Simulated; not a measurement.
C2H4OSi (`C=C1O[SiH2]1`). Charge 0, multiplicity 1.

```xyz
8

C    -0.538    0.491   -1.464
C    -0.179    0.117   -0.253
O    -0.897    0.145    0.952
Si    0.654   -0.481    1.197
H     0.159    0.394   -2.286
H    -1.524    0.897   -1.658
H     1.586    0.355    1.981
H     0.739   -1.918    1.531
```

Problem. List the harmonic frequencies (cm⁻¹, unscaled) at PBE0-D4/def2-TZVP. (Estimate.)

Solution. The program gave: 292, 333, 561, 634, 658, 698, 738, 782, 850, 925, 982, 1125, 1413, 1770, 2263, 2282, 3166, 3267.

Problem. Is this a minimum?

Solution. Yes, all 18 modes are real.

Problem. Give the ideal-gas thermochemistry at 298.15 K and 1 bar (rigid rotor, harmonic oscillator; point group Cs, symmetry number 1).

Solution. Zero-point energy 136.0 kJ/mol; H(298) − E = 150.5 kJ/mol; entropy 286.2 J/(mol·K), of which translation 162.2, rotation 102.0, vibration 22.0; G(298) − E = 65.2 kJ/mol.

Wall-clock times of runs on this molecule (8 atoms): PBE0-D4/def2-TZVP relaxation, 25 s; PBE0-D4/def2-TZVP vibrational analysis, 96 s. They ran on 2 threads of Arm Neoverse V1. The hosts were shared with other jobs. The program was a development build.
